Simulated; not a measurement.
Isolated molecules relaxed with PBE0-D4/def2-TZVP; ΔE leaves out vibrations. CCSD(T)/CBS is the MP2 limit (def2-TZVPP, def2-QZVPP) plus CCSD(T) − MP2 in def2-TZVPP, frozen cores. DFT in def2-TZVPP. Elements past krypton have def2 core potentials. For Ga, In outer-core shells are correlated without core-valence functions, which leaves a few kJ/mol of doubt a bond. Scalar relativity is left out up to krypton. One conformer a species, not always the lowest.

Reaction (redistribution): `CC[O][Ga]([F])[Cl]` + `[SH][InH2]` → `[F][Ga]([SH])[Cl]` + `CC[O][InH2]`

| level | ΔE (kJ/mol) |
| --- | --- |
| r2SCAN-D4 | 29.2 |
| HF/def2-TZVPP | 42.8 |

Question: What does CCSD(T)/CBS give? (Estimate.)

Answer: the program gave: +27.3 kJ/mol. The listed levels differ from it by 1.9, 15.5 kJ/mol.

Question: What do rigid-rotor, harmonic-oscillator terms from PBE0-D4/def2-TZVP frequencies (298.15 K, 1 bar) make of the CCSD(T)/CBS value? (Best estimate.)

Answer: Computed: ΔZPE = -1.1 kJ/mol, ΔH = +26.1 kJ/mol, ΔS = 5 J/(mol·K), ΔG = +24.7 kJ/mol. Modes under 50 cm⁻¹ make the entropy rough.

Largest T1 diagnostic among the species: 0.016.

At CCSD(T), def2-SVP lies +9.3 kJ/mol from the extrapolated value and def2-TZVPP +7.5 kJ/mol. Leaving LDA and LC-ωPBE aside and taking each functional with its dispersion term where it has one, the values, not all of them listed here, spread over 10.7 kJ/mol, from revPBE-D4 to PBE-QIDH.

CCSD(T)/CBS has its own doubt, a few kJ/mol and more with outer-core shells, so smaller differences from it don't rank the levels.

Wall-clock times of runs on species here (5 to 11 atoms): revPBE-D4/def2-TZVPP single point (4 runs), 1.1 to 2.9 s each on 2 threads, plus one NVIDIA H100 GPU for one of the runs; PBE0-D4/def2-TZVP vibrational analysis (4 runs), 27 s to 5.3 min each on 2 threads, plus one NVIDIA H100 GPU for one of the runs. The processor was AMD EPYC 7R13 (where recorded). Some hosts and some GPUs were shared with other jobs. The program was a development build.
